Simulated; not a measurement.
Reactions of AlBH₈Si₂ (`[AlH2][B]([SiH3])[SiH3]`).

Program: an electronic-structure code. Geometries: PBE0-D4/def2-TZVP. ΔE: electronic, gas phase. CCSD(T)/CBS adds triple-zeta CCSD(T) − MP2 to the extrapolated MP2 energy (def2 sets, frozen cores). This one scheme is used for every species, atoms too. Functionals use def2-TZVPP. B3LYP here is the variant with VWN-RPA as its local correlation; programs differ in this. No spin–orbit coupling; open shells (•) take unrestricted orbitals. Spin–orbit coupling would lower the free atoms: a little for Al, B, Si. One conformer a species, not always the lowest. Close contacts that the SMILES don't draw, and that count in the energies: S···B 2.16 Å in `[SiH3]B([SiH3])C=S`.

| reaction | ωB97M-V (kJ/mol) | PBE-D4 (kJ/mol) | B3LYP-D4 (kJ/mol) | B2PLYP (kJ/mol) |
| --- | --- | --- | --- | --- |
| `[AlH2][B]([SiH3])[SiH3]` + H–F → `F[B]([AlH2])[SiH3]` + SiH₄ | -116 | -101 | -117 | -122 |
| `[AlH2][B]([SiH3])[SiH3]` + CH₃SH → `C[S][AlH2]` + `[SiH3]B[SiH3]` | -114 | -103 | -112 | -117 |
| `[AlH2][B]([SiH3])[SiH3]` + `C[SiH3]` → `C[SiH2][B]([AlH2])[SiH3]` + SiH₄ | 2 | 2 | 1 | 3 |
| `[AlH2][B]([SiH3])[SiH3]` + `OB1CC1` → `[AlH2][O]B1CC1` + `[SiH3]B[SiH3]` | -144 | -121 | -147 | -153 |
| `[AlH2][B]([SiH3])[SiH3]` + H₂ → `[SiH3]B[SiH3]` + `[AlH3]` | -18 | 1 | -15 | -23 |
| `[AlH2][B]([SiH3])[SiH3]` + `C=S` → `[SiH3]B([SiH3])C=S` + `[AlH3]` | -61 | -75 | -63 | -62 |
| `[AlH2][B]([SiH3])[SiH3]` → Al• + B• + 8 H• + 2 Si• | 3341 | 3303 | 3345 | 3286 |
| `[AlH2][B]([SiH3])[SiH3]` + `O=CN[SiH3]` → `O=C[N]([AlH2])[SiH3]` + `[SiH3]B[SiH3]` | -93 | -73 | -89 | -94 |
| `[AlH2][B]([SiH3])[SiH3]` + `O[SiH3]` → `[AlH2][B]([SiH3])O[SiH3]` + SiH₄ | -121 | -110 | -120 | -120 |
| `[AlH2][B]([SiH3])[SiH3]` + `S[SiH]1C[SiH2]1` → `[AlH2][C@H]1[SiH2][Si@@H]1S` + `[SiH3]B[SiH3]` | -44 | -30 | -39 | -43 |

Q: Give the CCSD(T)/CBS values in the same order. (Estimate.)

A: the program gave: -103, -113, 1, -143, -13, -55, 3337, -92, -114, -44 kJ/mol.

Largest T1 diagnostic: 0.021, for `[SiH3]B([SiH3])C=S`.

Wall-clock times of runs on species here (2 to 15 atoms): PBE-D4/def2-TZVPP single point (21 runs), 0.1 to 3.9 s each on 2 to 4 threads; B97M-V/def2-TZVPP single point (15 runs), 0.15 to 13 s each on 2 to 4 threads; PBE0-D4/def2-TZVP relaxation (21 runs), 0.15 to 95 s each on 2 to 4 threads; CCSD(T)/def2-TZVPP single point (21 runs), 0.1 s to 19 min each on 2 to 4 threads, plus one NVIDIA H100 GPU for one of the runs. They ran on various AMD EPYC, Arm Neoverse and Intel Xeon processors (where recorded). Some hosts and some GPUs were shared with other jobs. The program was a development build.
